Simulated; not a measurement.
Valence configurations of Cm I (all share [Rn]). All-electron calculation, scalar-relativistic Kohn-Sham, LDA (Slater exchange, Perdew-Wang correlation), spin-unpolarised, spherical densities, finite nucleus; Fermi nuclear charge, rms radius 5.8153 fm. Program: a radial shooting solver on a logarithmic mesh with Libxc functionals. Energies are relative to 5f7 6d1 7s2; eigenvalues in eV.

| valence | E (eV) | e(5f) | e(6d) | e(7p) | e(7s) |
|---|---|---|---|---|---|
| 5f7 6d1 7s2 | 0.000 | -6.946 | -2.186 | - | -4.694 |
| 5f7 6d1 7s1.5 7p0.5 | 1.783 | -7.754 | -2.815 | -1.578 | -5.215 |
| 5f7 6d2 7s1 | 2.576 | -6.199 | -1.812 | - | -4.453 |
| 5f6.5 6d1.5 7s2 | 2.766 | -8.832 | -2.627 | - | -4.918 |
| 5f6.5 6d2 7s1.5 | 3.934 | -8.366 | -2.376 | - | -4.761 |
| 5f7 6d3 | 5.261 | -5.682 | -1.589 | - | - |
| 5f6 6d1 7s2 7p1 | 8.570 | -13.547 | -5.012 | -2.149 | -6.530 |
| 5f6 6d2 7s1 7p1 | 10.235 | -12.302 | -4.303 | -1.998 | -6.114 |
| 5f5 6d3 7s2 | 15.566 | -14.679 | -3.880 | - | -5.435 |
| 5f5 6d2 7s2 7p1 | 18.705 | -17.617 | -5.981 | -2.230 | -6.914 |

NIST lists [Rn] 5f7 6d1 7s2 as the ground configuration; this level of theory agrees among the configurations tried. The energies are those of spherical spin-averaged densities, not of single terms.

Time and hardware: 10 timed runs behind this took 0.17 to 0.19 s of wall time each (median 0.18 s), on one thread (processor not recorded).
